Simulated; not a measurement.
**Molecular dynamics of Si₂₀H₈CF₂**

The input (input.yaml):

```yaml
accuracy: low
crystal:
  lattice:
    - [7.67918, 0.0, 0.0]
    - [0.0, 7.67918, 0.0]
    - [0.0, 0.0, 18.2555]
  atoms:
    - { symbol: H, position: [0.409392, 0.0, 0.054778] }
    - { symbol: H, position: [0.090608, 0.0, 0.054778] }
    - { symbol: H, position: [0.909392, 0.0, 0.054778] }
    - { symbol: H, position: [0.590608, 0.0, 0.054778] }
    - { symbol: H, position: [0.409392, 0.5, 0.054778] }
    - { symbol: H, position: [0.090608, 0.5, 0.054778] }
    - { symbol: H, position: [0.909392, 0.5, 0.054778] }
    - { symbol: H, position: [0.590608, 0.5, 0.054778] }
    - { symbol: Si, position: [0.25, 0.0, 0.1021884] }
    - { symbol: Si, position: [0.75, 0.0, 0.1021884] }
    - { symbol: Si, position: [0.25, 0.5, 0.1021884] }
    - { symbol: Si, position: [0.75, 0.5, 0.1021884] }
    - { symbol: Si, position: [0.26486825, 0.24776938, 0.16187591] }
    - { symbol: Si, position: [0.75043127, 0.25295645, 0.17200843] }
    - { symbol: Si, position: [0.23946605, 0.75370941, 0.17841463] }
    - { symbol: Si, position: [0.74444133, 0.74648874, 0.1760605] }
    - { symbol: Si, position: [-0.117319, 0.23912447, 0.28323853] }
    - { symbol: Si, position: [0.50093083, 0.25204177, 0.23925348] }
    - { symbol: Si, position: [-0.01000071, 0.75270707, 0.25207369] }
    - { symbol: Si, position: [0.49234702, 0.75293786, 0.24838617] }
    - { symbol: Si, position: [-0.02442026, -0.02719475, 0.33777855] }
    - { symbol: Si, position: [0.51078527, 0.01024624, 0.31646084] }
    - { symbol: Si, position: [0.01251528, 0.52807925, 0.33352649] }
    - { symbol: Si, position: [0.45326726, 0.49670773, 0.31290883] }
    - { symbol: Si, position: [0.2364878, 0.08388352, 0.32339258] }
    - { symbol: Si, position: [0.74123126, 0.11246401, 0.39374187] }
    - { symbol: Si, position: [0.18705377, 0.34310378, 0.2698727] }
    - { symbol: Si, position: [0.73641441, 0.41765112, 0.3674953] }
    - { symbol: C, position: [0.25337432, 0.54493245, 0.3844492] }
    - { symbol: F, position: [0.26857551, 0.713429, 0.40878045] }
    - { symbol: F, position: [0.25867889, 0.44403583, 0.44458103] }
basis:
  ecutwfc: 420.0
kpoints:
  mp_grid: { grid: [1, 1, 1] }
hamiltonian:
  xc: lda
  pseudopotentials: { kind: paw, paw: { folder: soft_1 } }
scf:
  occupations: { method: fermi_dirac, width: 0.05 }
  lower_state_search: "off"
md:
  timestep: 0.5
  n_steps: 250
  ensemble: nvt_langevin
  temperature: 500.0
  initial_velocities: maxwell_boltzmann
  seed: 5554
  friction: 0.01
  constraints: [{ sites: [0, 1, 2, 3, 4, 5, 6, 7, 8, 9, 10, 11] }]
```

Run as:

```bash
$ dft run input.yaml --threads 1 --pin off --max-ram 3072MiB --backend cpu --events-out ev --progress --plain --runs-dir out
```

It starts from a partly relaxed structure (largest force component 0.36 eV/Å).

Output, in part (step lines):

```
md step     0: t =     0.00 fs  T =   500.0 K  F+E_penalty+E_count = -14112.16848650 eV  E_kin = 1.227970 eV  (12 SCF iters)
md step     1: t =     0.50 fs  T =   500.3 K  F+E_penalty+E_count = -14112.16850570 eV  E_kin = 1.228814 eV  (7 SCF iters)
md step     2: t =     1.00 fs  T =   467.9 K  F+E_penalty+E_count = -14112.16636965 eV  E_kin = 1.149199 eV  (7 SCF iters)
md step     3: t =     1.50 fs  T =   446.1 K  F+E_penalty+E_count = -14112.16237196 eV  E_kin = 1.095520 eV  (7 SCF iters)
md step     4: t =     2.00 fs  T =   443.2 K  F+E_penalty+E_count = -14112.15700253 eV  E_kin = 1.088585 eV  (7 SCF iters)
md step     5: t =     2.50 fs  T =   466.3 K  F+E_penalty+E_count = -14112.15003377 eV  E_kin = 1.145152 eV  (4 SCF iters)
md step     6: t =     3.00 fs  T =   469.8 K  F+E_penalty+E_count = -14112.14129980 eV  E_kin = 1.153732 eV  (4 SCF iters)
md step     7: t =     3.50 fs  T =   460.1 K  F+E_penalty+E_count = -14112.13108653 eV  E_kin = 1.129909 eV  (4 SCF iters)
[... lines left out ...]
```

The steps, from the saved trajectory:

| time (fs) | T (K) | potential energy less start (eV) |
| --- | --- | --- |
| 0 | 500 | 0.000 |
| 4 | 463 | 0.049 |
| 8 | 443 | 0.201 |
| 12 | 346 | 0.387 |
| 16 | 279 | 0.566 |
| 20 | 218 | 0.692 |
| 24 | 219 | 0.739 |
| 28 | 300 | 0.709 |
| 32 | 338 | 0.610 |
| 36 | 341 | 0.556 |
| 40 | 384 | 0.585 |
| 44 | 341 | 0.697 |
| 48 | 285 | 0.811 |
| 52 | 255 | 0.884 |
| 56 | 256 | 0.850 |
| 60 | 352 | 0.749 |
| 64 | 452 | 0.582 |
| 68 | 469 | 0.457 |
| 72 | 464 | 0.445 |
| 76 | 381 | 0.569 |
| 80 | 308 | 0.738 |
| 84 | 303 | 0.780 |
| 88 | 352 | 0.722 |
| 92 | 406 | 0.655 |
| 96 | 448 | 0.603 |
| 100 | 414 | 0.636 |
| 104 | 408 | 0.666 |
| 108 | 392 | 0.708 |
| 112 | 374 | 0.755 |
| 116 | 415 | 0.742 |
| 120 | 437 | 0.669 |
| 124 | 465 | 0.597 |

All steps were run. The mean temperature of the second half is 19 % below the set value. A run of 0.12 ps of so small a system gives no equilibrium averages. Limits of this set-up: coarse k mesh, thin slab, slab without dipole correction, no dispersion correction for a molecule that may bind weakly, PAW files made for another functional, low accuracy level.

Mean squared displacements from the first frame to the last: H 0.00 Å², Si 0.06 Å², C 0.02 Å², F 0.22 Å².

Last frame:

```xyz
31
Lattice="7.6792 0.0000 0.0000 0.0000 7.6792 0.0000 0.0000 0.0000 18.2555" Properties=species:S:1:pos:R:3
H 3.144 0.000 1.000
H 0.696 0.000 1.000
H 6.983 0.000 1.000
H 4.535 0.000 1.000
H 3.144 3.840 1.000
H 0.696 3.840 1.000
H 6.983 3.840 1.000
H 4.535 3.840 1.000
Si 1.920 0.000 1.865
Si 5.759 0.000 1.865
Si 1.920 3.840 1.865
Si 5.759 3.840 1.865
Si 1.920 1.885 2.981
Si 5.441 1.912 2.921
Si 1.863 5.823 3.320
Si 5.663 5.726 3.160
Si -1.149 1.555 4.914
Si 3.707 1.942 4.335
Si -0.142 5.654 4.582
Si 3.903 5.638 4.598
Si -0.269 -0.335 6.104
Si 4.021 0.009 5.669
Si 0.075 4.034 6.090
Si 3.542 3.731 5.872
Si 1.770 0.386 5.924
Si 5.693 0.730 7.328
Si 0.914 2.228 4.886
Si 5.702 3.011 6.594
C 1.925 4.097 6.934
F 2.086 5.196 7.768
F 1.980 2.994 7.821
```

The run took 14 min on 1 thread of Arm Neoverse V1, on a shared host, peak memory 0.66 GiB.
